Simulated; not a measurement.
Results of a calculation; reference values are marked as such.
Fe, 26 electrons, occupied as [Ar] 3d6 4s2.

Level of theory: scalar-relativistic Kohn-Sham, PBEsol, spin-polarised, spherical densities, point nucleus; open shells are filled with parallel spins first (a radial shooting solver on a logarithmic mesh with Libxc functionals).

Energy parts (eV):
part                      energy
total                 -34596.510
kinetic                35006.557
electron-nucleus      -82770.609
Hartree                14650.498
exchange-correlation   -1482.955

Orbitals (lengths in bohr, moments of r in powers of bohr; <r^-3> diverges for s and p1/2; r(max) is where P^2 peaks):
orbital	occ.	eigenvalue (eV)	<1/r>	<r>	r(max)	<r^-3>
1s up	1	-6991.080	25.96	0.05850	0.03829	-
1s down	1	-6991.078	25.96	0.05849	0.03829	-
2s up	1	-819.1051	5.550	0.2674	0.2226	-
2s down	1	-817.1852	5.559	0.2669	0.2225	-
2p up	3	-698.0382	5.447	0.2359	0.1799	479.5
2p down	3	-696.5789	5.455	0.2354	0.1798	481.0
3s up	1	-95.2961	1.749	0.8106	0.7007	-
3s down	1	-91.0608	1.741	0.8133	0.7016	-
3p up	3	-61.4353	1.608	0.8568	0.7128	60.19
3p down	3	-57.2797	1.598	0.8621	0.7143	59.28
3d up	5	-8.9180	1.224	1.112	0.7077	5.021
4s up	1	-5.6547	0.4500	2.903	2.356	-
3d down	1	-5.2326	1.163	1.219	0.7181	4.609
4s down	1	-4.8656	0.4176	3.100	2.507	-
4p up	0	-1.4285	0.3082	4.248	3.192	2.000
4p down	0	-1.1806	0.2791	4.654	3.471	1.471

The highest occupied level is 4s down at -4.866 eV. Spin moment in Bohr magnetons: 4. The density falls to 0.001 e/bohr^3 at r = 4.46 bohr. For comparison, the ionisation energy in NIST's Atomic Spectra Database is 7.902 eV (measured). In exact Kohn-Sham theory the highest level is minus the ionisation energy, but local and semilocal functionals leave it too shallow, through self-interaction and a potential that decays too fast; potentials with the right tail come closer. Summed over all electrons, <r^2> = 38.70 bohr^2, which gives a Langevin (diamagnetic) susceptibility term of -30.7 x 10^-6 cm^3/mol.

Time and hardware: the run behind this took 0.2 s on one thread (processor not recorded).
